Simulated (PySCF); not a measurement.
Isomers of C7H11OP. Method used: TDDFT CAM-B3LYP/def2-SVPD, vertical, gas phase, core orbitals frozen in the response in PySCF. Geometries: PBE0-D3(BJ)/def2-SVP; one conformer of each isolated species. Triplets are in the Tamm–Dancoff approximation.

A. `C=C[P@@]1(=O)C=C(C)CC1`
B. `CCCPC1=CC=CO1`
C. `COC1=C(C)PC(C)=C1`

Lowest singlet levels (six at most, fewer where fewer were computed) with oscillator strengths:

1. 210 nm (f 0.008); 209 nm (f 0.009); 190 nm (f 0.317); 185 nm (f 0.086); 183 nm (f 0.001); 175 nm (f 0.002); T1 4.18 eV
2. 297 nm (f 0.088); 238 nm (f 0.114); 230 nm (f 0.008); 224 nm (f 0.004); 203 nm (f 0.006); 194 nm (f 0.001); T1 2.68 eV
3. 224 nm (f 0.329); 207 nm (f 0.042); 191 nm (f 0.070); 189 nm (f 0.011); 186 nm (f 0.018); 183 nm (f 0.003); T1 3.80 eV

**Question.** Match each spectrum to its molecule.

**Answer.** 1 = A, 2 = C, 3 = B.
- A: S1 at 5.91 eV, HOMO-1→LUMO (79%), HOMO-2→LUMO (10%); Löwdin shares by element: HOMO oxygen 41%, carbon 27% or more, phosphorus 9% (atoms not listed hold the other 22%); LUMO carbon 67% or more (atoms not listed hold the other 33%); HOMO -8.73 and LUMO 0.27 eV.
- B: S1 at 5.53 eV, HOMO→LUMO (94%); Löwdin shares by element: HOMO carbon 47% or more, phosphorus 24% (atoms not listed hold the other 30%); LUMO carbon 30% or more, oxygen 15%, phosphorus 13% (atoms not listed hold the other 42%); HOMO -7.54 and LUMO 0.90 eV.
- C: S1 at 4.17 eV, HOMO→LUMO (97%); Löwdin shares by element: HOMO carbon 57% or more, oxygen 13% (atoms not listed hold the other 30%); LUMO carbon 48% or more, phosphorus 13% (atoms not listed hold the other 39%); HOMO -6.92 and LUMO 0.20 eV.

Run times: 3 timed runs behind this (TDDFT CAM-B3LYP/def2-SVPD; inputs of 20 atoms) took 2.7 to 8.3 min of wall time each, on one thread of Arm Neoverse V1 or Arm Neoverse V2. The hosts were shared with other jobs, which can slow a run.
